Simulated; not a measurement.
Reactions of `FC(F)=N[SiH3]`.

Gas-phase electronic energies from the program, PBE0-D4/def2-TZVP geometries. CCSD(T)/CBS adds triple-zeta CCSD(T) − MP2 to the extrapolated MP2 energy (def2 sets, frozen cores). Functionals use def2-TZVPP. B3LYP here is the variant with VWN-RPA as its local correlation; programs differ in this. def2 core potentials past Kr. For In outer-core shells are correlated without core-valence functions, which leaves a few kJ/mol of doubt a bond. One conformer a species, not always the lowest.

```csv
reaction,B3LYP-D4 (kJ/mol)
`FC(F)=N[SiH3]` + `OC(O)(O)F` → `OC(O)(F)O[SiH3]` + `N=C(F)F`,-36
`FC(F)=N[SiH3]` + `[CH3][In]([OH])[F]` → `[CH3][In]([F])[O][SiH3]` + `N=C(F)F`,-53
`FC(F)=N[SiH3]` + `B[SiH](O)[SiH3]` → `B[SiH]([SiH3])O[SiH3]` + `N=C(F)F`,-55
`FC(F)=N[SiH3]` + `[OH][In]([F])[F]` → `[F][In]([F])[O][SiH3]` + `N=C(F)F`,-42
`FC(F)=N[SiH3]` + CH₃NH₂ → `CN[SiH3]` + `N=C(F)F`,6
`FC(F)=N[SiH3]` + `[OH][Al]([F])[SH]` → `[F][Al]([SH])[O][SiH3]` + `N=C(F)F`,-59
```

Question: Give the CCSD(T)/CBS values in the same order. (Best estimate.)

Answer: Computed: -37, -58, -55, -48, 5, -60 kJ/mol.

Largest T1 diagnostic: 0.018, for `[OH][In]([F])[F]`.

Wall times of runs on species here: PBE0-D4/def2-TZVP vibrational analysis (12 runs), 25 s to 3.1 min each. They ran on 2 to 4 threads of various Arm Neoverse and Intel Xeon processors (where recorded), plus one NVIDIA H100 GPU for one of the runs. Some shared hosts and GPUs; development build.
